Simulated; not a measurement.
`F[Si](F)(Cl)Cl` + `FC1CC1` → `F[SiH](Cl)Cl` + `FC1(F)CC1`  (formal exchange of groups at the Si–F bond)

Gas-phase electronic energies from the program, PBE0-D4/def2-TZVP geometries. CCSD(T)/CBS adds triple-zeta CCSD(T) − MP2 to the extrapolated MP2 energy (def2 sets, frozen cores). This one scheme is used for every species. Functionals use def2-TZVPP.

`F[Si](F)(Cl)Cl`:

Cartesian coordinates in Å:
```
F -0.896 0.735 -1.130
Si -0.072 0.032 0.008
F -0.932 0.084 1.321
Cl 0.256 -1.883 -0.496
Cl 1.644 1.031 0.298
```

`FC1CC1`:

Z-matrix (Å, degrees):
```
C
C 1 1.482
C 1 1.482 2 61.3
F 1 1.365 2 117.6 3 -108.0
H 1 1.084 2 120.4 3 110.4
H 2 1.083 1 118.6 3 -109.0
H 2 1.083 1 116.4 3 106.8
H 3 1.083 1 116.4 2 -106.8
H 3 1.083 1 118.6 2 109.0
```

`F[SiH](Cl)Cl`:

```xyz
5

F     1.438   -0.003   -0.745
Si    0.039   -0.107   -0.016
Cl   -1.360    0.759   -1.194
Cl    0.167    0.871    1.751
H    -0.283   -1.521    0.205
```

`FC1(F)CC1`:

Z-matrix (Å, degrees):
```
C
F 1 1.343
C 1 1.469 2 119.5
F 1 1.343 2 109.3 3 -143.1
C 1 1.469 2 119.5 3 73.9
H 3 1.082 1 117.6 2 -142.8
H 3 1.082 1 117.6 2 3.4
H 5 1.082 1 117.6 2 -3.4
H 5 1.082 1 117.6 2 142.8
```

```
    level  ΔE (eV)
   B2PLYP     2.07
CAM-B3LYP     2.01
```

Problem. What does CCSD(T)/CBS give? (Estimate.)

Solution. The program gave: +2.12 eV. The listed levels differ from it by -0.05, -0.11 eV.

Largest T1 diagnostic among the species: 0.011.

At CCSD(T), def2-SVP lies −0.36 eV from the extrapolated value and def2-TZVPP −0.05 eV. From PBE to PBE0 (25 % exact exchange), in def2-TZVPP and without D4, ΔE moves by +0.06 eV. Leaving LDA and LC-ωPBE aside and taking each functional with its dispersion term where it has one, the values, not all of them listed here, spread over 0.18 eV, from PBE-D4 to B97M-V. LDA lies −0.03 eV from PBE without D4.

CCSD(T)/CBS has its own doubt, a few kJ/mol and more with outer-core shells, so smaller differences from it don't rank the levels.

Wall-clock times of runs on species here (5 to 9 atoms): CCSD(T)/def2-SVP single point (4 runs), 1 to 5.5 s each on 2 threads; LC-wPBE/def2-TZVPP single point, 2.6 s on 2 threads; PBE0-D4/def2-TZVP relaxation (4 runs), 6.5 to 18 s each on 2 threads, plus one NVIDIA H100 GPU for one of the runs; PBE0-D4/def2-TZVP vibrational analysis (4 runs), 19 s to 2.3 min each on 2 threads, plus one NVIDIA H100 GPU for one of the runs. The processor was AMD EPYC 7R13 (where recorded). Some hosts and some GPUs were shared, so the times are rough. The program was a development build.
